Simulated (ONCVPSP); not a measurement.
**Cutoff test, Ti, ONCV**

ONCVPSP 4.0.1 input, shortened (lines: element, Z, core and valence counts, functional; n l f; lmax; l rc ep ncon nbas qcut; lloc lpopt rc5 dvloc0; l nproj debl; icmod fcfact rcfact), PBE, scalar-relativistic:

```
  Ti 22.00    4    3        4      upf
    1    0    2.00
    2    0    2.00
    2    1    6.00
    3    0    2.00
    3    1    6.00
    3    2    2.00
    4    0    2.00
    3
    0    2.40    0.00    4    9    3.50
    1    1.55    0.00    5    9    7.50
    2    2.40    0.00    4    9    8.00
    3    2.00    0.39    4    7    5.50
    4    5    1.10    0.00
    0    2    2.10
    1    2    3.70
    2    2    2.70
    3    2    3.30
    0    0.00    0.00
```

Problem. For each optimised wave give the share of its norm inside rc, the residual kinetic energy above qcut (Ha) and the cutoffs (Ha) for errors of 10, 1, 0.1 and 0.01 mHa per electron.

Solution.

| wave | norm inside rc | residual KE | 10 mHa | 1 mHa | 0.1 mHa | 0.01 mHa |
| --- | --- | --- | --- | --- | --- | --- |
| 4s | 0.193 | 2.9e-05 | 1.5 | 2.7 | 3.9 | 26.5 |
| s projector 2 | 0.149 | 1.5e-03 | 5.1 | 6.7 | 21.8 | 51.4 |
| 3p | 0.860 | 3.1e-06 | 15.3 | 19.6 | 23.4 | 26.5 |
| p projector 2 | 0.108 | 5.7e-06 | 14.9 | 19.6 | 23.3 | 27.0 |
| 3d | 0.829 | 4.3e-08 | 16.2 | 20.0 | 23.1 | 25.7 |
| d projector 2 | 0.201 | 3.5e-07 | 19.5 | 23.5 | 26.5 | 28.9 |
| f projector 1 | 0.010 | 4.2e-06 | 1.6 | 4.7 | 9.3 | 13.6 |
| f projector 2 | 0.193 | 1.4e-02 | 15.9 | 32.4 | 59.6 | 67.5 |

The occupied waves need 20 Ha and 23 Ha for 1 and 0.1 mHa. Rows with under 1 % of the norm inside rc give no meaningful cutoff. Note: ghosts flagged at negative energy: s at -40.5 eV; no localised positive-energy state flagged. A true bound ghost makes a file unfit for plane-wave use. 2 of 4 tests not solved or not reliable.

The ONCVPSP run behind this needed 4.9 s of wall time on one thread (processor not recorded).
